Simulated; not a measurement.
Species: Fm99+. Configuration: 2p1 (not the ground configuration).

All-electron calculation, scalar-relativistic Kohn-Sham, SCAN, spin-polarised, spherical densities, finite nucleus; open shells are filled with parallel spins first (spin-orbit coupling, left out, can overturn this in heavy ions); meta-GGA in the generalised Kohn-Sham scheme; Fermi nuclear charge, rms radius 5.89 fm (estimated from 0.836 A^(1/3) + 0.57 fm). Program: a radial shooting solver on a logarithmic mesh with Libxc functionals.

Energy parts (Ry):
part                      energy
total                 -2700.4875
kinetic                3026.4655
electron-nucleus      -5730.5140
Hartree                  20.3085
exchange-correlation    -16.7475

Orbitals (lengths in bohr, moments of r in powers of bohr; <r^-3> diverges for s and p1/2; r(90%) holds 90 % of the orbital's charge):
| orbital | occ. | eigenvalue (Ry) | <r^4> | <r^2> | r(90%) | <r^-3> |
|---|---|---|---|---|---|---|
| 2p up | 1 | -2687.164 | 0.00001183 | 0.002457 | 0.0731 | 80440 |

The highest occupied level is 2p up at -36561 eV. The density falls to 0.001 e/bohr^3 at r = 0.20 bohr. Summed over all electrons, <r^2> = 0.002457 bohr^2, which gives a Langevin (diamagnetic) susceptibility term of -0.00195 x 10^-6 cm^3/mol. The electron density at the nucleus is 0.001972 e/bohr^3 (large components only).

Time and hardware: the run behind this took 0.02 s (wall time) on one thread of Arm Neoverse V2. The host was shared with other jobs.
